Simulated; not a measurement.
Consider the ligand exchange at the Si–O bond: `BO[SiH](C)Br` + HBr → `C[SiH](Br)Br` + `BO`.

Computed with an electronic-structure code on PBE0-D4/def2-TZVP structures; ΔE is electronic, products minus reactants. CBS: MP2 limit from def2 TZ/QZ plus the TZ coupled-cluster correction, frozen cores. This one scheme is used for every species. Functionals use def2-TZVPP. B3LYP here is the variant with VWN-RPA as its local correlation; programs differ in this. For Br outer-core shells are correlated without core-valence functions, which leaves a few kJ/mol of doubt a bond. Scalar relativity is left out up to krypton. Each species was taken in one conformer, which may not be the lowest.

| level | ΔE (kcal/mol) | difference from CCSD(T)/CBS |
| --- | --- | --- |
| r2SCAN-D4 | -0.7 | -0.1 |
| PBE0-D4 | -2.2 | -1.6 |
| B3LYP-D4 | 0.5 | 1.1 |
| ωB97X-V | -0.2 | 0.4 |
| ωB97M-V | -0.4 | 0.2 |
| B2PLYP | 0.2 | 0.8 |
| r2SCAN | -0.8 | -0.2 |
| PBE0 | -2.4 | -1.8 |
| B3LYP | 0.3 | 0.9 |
| HF/def2-TZVPP | 2.4 | 3.0 |
| SCS-MP2/def2-TZVPP | 0.3 | 0.9 |
| CCSD/def2-TZVPP | 1.0 | 1.6 |
| CCSD(T)/def2-TZVPP | 0.6 | 1.2 |
| HF/def2-QZVPP | 2.9 | 3.5 |
| MP2/def2-QZVPP | -1.3 | -0.7 |
| MP2/CBS(def2) | -1.9 | -1.3 |
| CCSD(T)/CBS | -0.6 | 0 |

Largest T1 diagnostic among the species: 0.014.

In def2-TZVPP, CCSD(T) changes the Hartree–Fock value by −1.9 kcal/mol (the triples alone add −0.5 kcal/mol) and MP2 changes it by −3.3 kcal/mol.

CCSD(T)/CBS has its own doubt, a few kJ/mol and more with outer-core shells, so smaller differences from it don't rank the levels.

Wall-clock times of runs on species here (2 to 11 atoms): PBE0-D4/def2-TZVPP single point (4 runs), 0.5 to 7 s each; B3LYP-D4/def2-TZVPP single point (4 runs), 0.55 to 10 s each; PBE0-D4/def2-TZVP relaxation (4 runs), 2.5 to 42 s each; CCSD(T)/def2-TZVPP single point (4 runs), 0.89 s to 5.3 min each. They ran on 2 to 4 threads of AMD EPYC 7R13 or Intel Xeon Platinum 8488C (where recorded). Some hosts were shared, so the times are rough. The program was a development build.
